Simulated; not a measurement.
Species: Co2+. Configuration: [Ar] 3d7 (the NIST ground configuration). Method: Dirac Kohn-Sham, BLYP, spin-unpolarised, spherical densities, finite nucleus; open shells are shared between the two j in proportion to 2j + 1; Fermi nuclear charge, rms radius 3.7875 fm; computed with a radial shooting solver on a logarithmic mesh with Libxc functionals.

Spin-orbit splittings of the eigenvalues, e(l+1/2) - e(l-1/2), with zeta = 2 splitting/(2l+1) and mean radii in bohr:

| shell | occ. | splitting (eV) | zeta (eV) | <r> j=l-1/2 | <r> j=l+1/2 |
|---|---|---|---|---|---|
| 2p | 6 | 14.84 | 9.895 | 0.2228 | 0.2259 |
| 3p | 6 | 1.857 | 1.238 | 0.8097 | 0.8195 |
| 3d | 7 | 0.1984 | 0.07936 | 1.021 | 1.027 |
| 4p | 0 | 0.1363 | 0.09087 | 2.887 | 2.911 |

Time and hardware: the run behind this took 0.14 s on one thread of Arm Neoverse N1. The host was shared with other jobs.
